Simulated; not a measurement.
All-electron atom: the nobelium ion No4+ in [Rn] 5f12.

Calculated with a radial shooting solver on a logarithmic mesh with Libxc functionals: scalar-relativistic Kohn-Sham, r2SCAN, spin-polarised, spherical densities, finite nucleus; open shells are filled with parallel spins first (spin-orbit coupling, left out, can overturn this in heavy ions); meta-GGA in the generalised Kohn-Sham scheme; Fermi nuclear charge, rms radius 5.9 fm (estimated from 0.836 A^(1/3) + 0.57 fm).

Energy parts (hartree):
total: -36542.6934
kinetic: 45163.8254
electron-nucleus: -94364.5383
Hartree: 13227.8856
exchange-correlation: -569.8661

Orbitals (lengths in bohr, moments of r in powers of bohr; r(max) is where P^2 peaks):
orbital	occ.	eigenvalue (hartree)	<r^4>	r(max)	<r^2>	<1/r>
1s down	1	-5517.754	1.106e-07	0.006631	0.0001927	149.8
1s up	1	-5517.754	1.106e-07	0.006631	0.0001927	149.8
2s up	1	-1077.999	0.00001432	0.04083	0.002837	35.42
2s down	1	-1077.999	0.00001432	0.04083	0.002837	35.42
2p up	3	-858.3800	0.00001475	0.03612	0.002707	27.63
2p down	3	-858.3797	0.00001475	0.03612	0.002707	27.63
3s up	1	-282.7583	0.0005031	0.1165	0.01822	12.90
3s down	1	-282.7405	0.0005031	0.1165	0.01822	12.90
3p up	3	-223.0265	0.0006589	0.1220	0.02051	10.76
3p down	3	-223.0072	0.0006589	0.1220	0.02050	10.76
3d up	5	-179.1902	0.0005190	0.1005	0.01728	9.830
3d down	5	-179.1753	0.0005190	0.1005	0.01728	9.830
4s up	1	-77.77492	0.009652	0.2584	0.08231	5.651
4s down	1	-77.76696	0.009655	0.2584	0.08233	5.650
4p up	3	-58.30303	0.01424	0.2812	0.09914	4.822
4p down	3	-58.29856	0.01424	0.2812	0.09915	4.821
4d up	5	-41.51218	0.01749	0.2837	0.1072	4.341
4d down	5	-41.50608	0.01748	0.2838	0.1072	4.340
4f up	7	-24.78322	0.01741	0.2424	0.1006	3.996
4f down	7	-24.76884	0.01740	0.2425	0.1006	3.995
5s up	1	-19.44473	0.1561	0.5250	0.3348	2.611
5s down	1	-19.39921	0.1555	0.5246	0.3342	2.615
5p up	3	-13.20539	0.2663	0.5890	0.4334	2.211
5p down	3	-13.14348	0.2654	0.5884	0.4326	2.214
5d up	5	-7.37906	0.4987	0.6538	0.5777	1.868
5d down	5	-7.30814	0.4992	0.6530	0.5774	1.870
6s up	1	-4.13661	3.427	1.088	1.553	1.132
6s down	1	-4.08793	3.496	1.091	1.567	1.125
6p up	3	-2.60311	8.106	1.312	2.365	0.8892
6p down	3	-2.57350	8.300	1.317	2.392	0.8827
5f up	7	-2.02204	2.332	0.7733	1.116	1.357
5f down	5	-1.95686	2.444	0.7738	1.136	1.350
6d up	0	-1.29375	33.09	1.745	4.646	0.6227
6d down	0	-1.27885	34.05	1.755	4.709	0.6181
7s up	0	-1.24327	84.76	2.462	7.793	0.4835
7s down	0	-1.23213	86.77	2.473	7.878	0.4817

The highest occupied level is 5f down at -53.249 eV. Spin moment in Bohr magnetons: 2. For comparison, the ionisation energy in NIST's Atomic Spectra Database is 60 eV (theoretical). In exact Kohn-Sham theory the highest level is minus the ionisation energy, but local and semilocal functionals leave it too shallow, through self-interaction and a potential that decays too fast; potentials with the right tail come closer. Summed over all electrons, <r^2> = 43.52 bohr^2, which gives a Langevin (diamagnetic) susceptibility term of -34.5 x 10^-6 cm^3/mol.

The calculation behind this took 0.33 s of wall time on one thread (processor not recorded).
